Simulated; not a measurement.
`C=N[SiH](N)[SiH3]` and `N[SiH]([SiH3])[SnH3]` differ in one atom or group.

PBE0-D4/def2-TZVP geometries, multiplicity 1. Each molecule was computed in one conformer, which needn't be the lowest.

Elements past krypton have def2 core potentials.

| property | `C=N[SiH](N)[SiH3]` |
| --- | --- |
| HOMO–LUMO gap (PBE0/def2-TZVPP) / eV | 6.05 |
| LUMO energy (PBE/def2-TZVPP) / eV | -2.03 |
| HOMO–LUMO gap (B3LYP/def2-TZVPP) / eV | 5.61 |
| size of the dipole moment (ωB97M-V/def2-TZVPP) / D | 1.61 |
| HOMO–LUMO gap (ωB97M-V/def2-TZVPP) / eV | 10.52 |
| HOMO energy (PBE/def2-TZVPP) / eV | -5.61 |

**Question.** Give the same properties after the change, and the shifts. (An estimate is asked.)

**Answer.** The calculation gave: 
| property | `N[SiH]([SiH3])[SnH3]` | shift |
| --- | --- | --- |
| HOMO–LUMO gap (PBE0/def2-TZVPP) / eV | 6.31 | 0.26 |
| LUMO energy (PBE/def2-TZVPP) / eV | -1.36 | 0.67 |
| HOMO–LUMO gap (B3LYP/def2-TZVPP) / eV | 5.94 | 0.33 |
| size of the dipole moment (ωB97M-V/def2-TZVPP) / D | 1.64 | 0.03 |
| HOMO–LUMO gap (ωB97M-V/def2-TZVPP) / eV | 9.94 | -0.58 |
| HOMO energy (PBE/def2-TZVPP) / eV | -5.75 | -0.14 |

With PBE0 the HOMO rises by 0.12 eV and the LUMO rises by 0.38 eV, so the gap widens by about 0.26 eV. PBE moves the HOMO by -0.14 eV and ωB97M-V by 0.45 eV. Dipoles are sizes alone; their direction can turn.

B3LYP here is the variant with VWN-RPA as its local correlation; programs differ in this.

Positive LUMOs are unbound, so they and the gaps depend on the basis.

Wall-clock times of runs on species here (13 atoms): PBE0-D4/def2-TZVPP single point (2 runs), 2.5 to 4.2 s each; B97M-V/def2-TZVPP single point, 5.5 s; wB97M-V/def2-TZVPP single point (2 runs), 8 to 15 s each; PBE0-D4/def2-TZVP relaxation (2 runs), 46 s each; PBE0-D4/def2-TZVP vibrational analysis, 2 min. They ran on 4 threads of Arm Neoverse V1 or Intel Xeon 6975P-C. The hosts were shared, and the program was a development build.
